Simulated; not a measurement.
An input meant for cyclo-(H2SiSe)2 (Si2H4Se2) (charge 0, triplet).

```yaml
crystal:
  periodic: [false, false, false]
  atoms:
    - {symbol: Si, position_ang: [1.421065, 0.035283, 0.394684]}
    - {symbol: H, position_ang: [2.136581, -1.030086, 1.154274]}
    - {symbol: H, position_ang: [2.378603, 1.140141, 0.100825]}
    - {symbol: Se, position_ang: [-0.438370, 0.783127, 1.508352]}
    - {symbol: Si, position_ang: [-1.421047, -0.035095, -0.394772]}
    - {symbol: H, position_ang: [-2.375882, -1.141825, -0.099160]}
    - {symbol: H, position_ang: [-2.139694, 1.028257, -1.154228]}
    - {symbol: Se, position_ang: [0.438734, -0.779802, -1.509964]}
basis:
  gaussian: {orbitals: def2-mTZVP}
magnetization: {spin_polarized: true, initial_magnetization: 2}
hamiltonian: {xc: {name: B2PLYP}, dispersion: d4}
scf: {omitted_lower_state_checks: [starts]}
```

```sh
$ dft run in.yaml --threads 4 --pin off --events-out ev --progress --plain --max-ram 3916MiB
```

Shortened log:

```
Error: invalid value for `hamiltonian.dispersion`: no damping is tabulated for this functional; type it, or the functional that lends it
```

Problem. Something in this input is off. What?

Solution. The program holds no damping parameters for this pairing of functional and dispersion term, so they'd have to be typed. The program refused the input.

Run time: the calculation behind this (8 atoms in its input) lasted 0.05 s of wall time on 4 threads of Arm Neoverse N1. The host was shared, so the time is rough. The program was a development build.
